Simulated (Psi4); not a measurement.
The aim was a calculation of C3H7NO (SMILES CN(C)C=O), singlet, geometry from GFN2-xTB with PBE0/3-21G run with Psi4 1.11.

Psi4 was given this input:
```
memory 2 GB

molecule mol {
0 1
C 
N  1 1.437487
C  2 1.443315 1 116.576150
C  2 1.342778 1 123.269207 3 180.000000
O  4 1.207876 2 125.474585 1 -180.000000
H  1 1.088327 2 109.951624 4 -0.000000
H  1 1.093667 6 108.862086 2 -121.022594
H  1 1.093667 6 108.862086 7 -117.954813
H  3 1.088392 2 107.815183 4 -0.000000
H  3 1.092353 9 109.541914 2 -120.253783
H  3 1.092353 9 109.541914 10 -119.492434
H  4 1.106440 5 122.476278 2 -180.000000
}

set {
  basis 3-21g
  reference rks
}

enrgy('pbe0')
print_variables()
```

The log (banner, timings and long lists left out):

```
Traceback (most recent call last):
  File "psi4", line 375, in <module>
  File "<string>", line 33, in <module>

NameError: name 'enrgy' is not defined

Printing out the relevant lines from the Psithon --> Python processed input file:
    H  4 1.106440 5 122.476278 2 -180.000000
    ""","mol")
    core.IO.set_default_namespace("mol")
    core.set_global_option("BASIS", "3-21g")
    core.set_global_option("REFERENCE", "rks")
--> enrgy('pbe0')
    print_variables()

!--------------------------------!
!                                !
!  name 'enrgy' is not defined   !
!                                !
!--------------------------------!
```

Question: What went wrong, and how is it mended?

Answer: The driver's name is misspelt. The program stops before any SCF cycle: `NameError: name 'enrgy' is not defined`. Mend: energy(...).
```diff
-enrgy('pbe0')
+energy('pbe0')
 print_variables()
```
The mended run converges to -246.85540 Eh.
